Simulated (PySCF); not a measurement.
Compound: C7H15Al.
SMILES: `CC[CH2][Al]1[CH2]CC[CH2]1`

The closed-shell ground state was solved at several levels (PySCF, density fitting, gas phase, non-relativistic). Isolated species at its PBE0-D3(BJ)/def2-SVP geometry (one conformer only).

```tsv
level	basis functions	HOMO (eV)	LUMO (eV)	gap (eV)	dipole (D)
CAM-B3LYP/def2-SVPD	284	-8.13	0.46	8.59	0.81
B3LYP/pcSseg-1	218	-6.59	-0.73	5.86	0.81
```

(1) Estimate the row for PBE0/pcSseg-1, a basis of 218 functions; the other rows only guide the guess.

(2) Over all these levels, which gives the widest orbital gap and which the narrowest?

(3) How far do the dipole and the HOMO energy spread over the levels?

## Answers

(1) HOMO -6.81 eV, LUMO -0.54 eV, gap 6.27 eV, dipole 0.78 D.

(2) CAM-B3LYP/def2-SVPD (range-separated hybrid) has the widest, 8.59 eV, and B3LYP/pcSseg-1 (global hybrid, 20 % exact exchange) the narrowest, 5.86 eV. Functional and basis both differ between the two, so the spread mixes both effects.

(3) The dipole runs from 0.78 to 0.81 D (mean 0.80 D) and the HOMO from -8.13 to -6.59 eV.

Wall times with 23 atoms in the input: B3LYP/pcSseg-1 NMR shielding, 37 s; PBE0/pcSseg-1 NMR shielding, 39 s; TDDFT CAM-B3LYP/def2-SVPD, 5.2 min. They ran on one thread of Arm Neoverse V1. The times give a sense of scale, and aren't a controlled comparison. The hosts were shared, so the times are rough.
